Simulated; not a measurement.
Results of a calculation; reference values are marked as such.
Kinetic energies: the exact non-interacting value of the Kohn-Sham orbitals and orbital-free approximations, in hartree. Species: Ag+ [Kr] 4d10; Rf4+ [Rn] 5f14; Mg [Ne] 3s2. Code: a radial shooting solver on a logarithmic mesh with Libxc functionals. Model: non-relativistic Kohn-Sham, PBE, spin-polarised, spherical densities, point nucleus. Every spin shell is full or empty, so the densities are truly spherical. Functionals are evaluated on that one density, not self-consistently.

| functional | Ag+ | Rf4+ | Mg |
|---|---|---|---|
| exact | 5197.12 | 34333.0 | 199.594 |
| Thomas-Fermi | 4917.2 | 32881 | 183.78 |
| TF + vW | 7121.3 | 44005 | 316.04 |
| TF + vW/9 | 5162.1 | 34117 | 198.48 |
| TF + vW/5 | 5358.0 | 35106 | 210.23 |
| LC94 | 5201.0 | 34348 | 199.74 |
| Perdew 92 | 5162.6 | 34120 | 198.50 |
| Thakkar | 5168.9 | 34045 | 199.53 |
| Pearson | 5148.7 | 34074 | 195.61 |
| LKT | 6218.6 | 39288 | 267.65 |
| PG1 | 6000.5 | 38186 | 255.18 |
| DePristo-Kress | 5193.0 | 34267 | 199.36 |

Time and hardware: 3 timed runs behind this took 0.21 to 0.48 s of wall time each, on one thread (processor not recorded).
